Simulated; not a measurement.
Values are calculated unless marked as measured or tabulated.
Species: neutral tennessine. Configuration: [Rn] 5f14 6d10 7s2 7p5 (a chosen configuration; the ground configuration is not known). Level of theory: scalar-relativistic Kohn-Sham, r2SCAN, spin-unpolarised, spherical densities, finite nucleus; meta-GGA in the generalised Kohn-Sham scheme; Fermi nuclear charge, rms radius 6.13 fm (estimated from 0.836 A^(1/3) + 0.57 fm) (a radial shooting solver on a logarithmic mesh with Libxc functionals).

X-ray form factor f0, the Fourier transform of the density (f0(0) = 117):

sin(theta)/lambda (1/angstrom)  f0 (electrons)
0.05                                   115.289
0.1                                    110.936
0.15                                   105.429
0.2                                     99.792
0.25                                    94.407
0.3                                     89.350
0.4                                     80.210
0.5                                     72.340
0.6                                     65.644
0.8                                     55.045
1                                       47.098
1.25                                    39.746
1.5                                     34.382
2                                       26.632

The calculation behind this took 0.24 s on one thread of Arm Neoverse N1. The host was shared with other jobs.
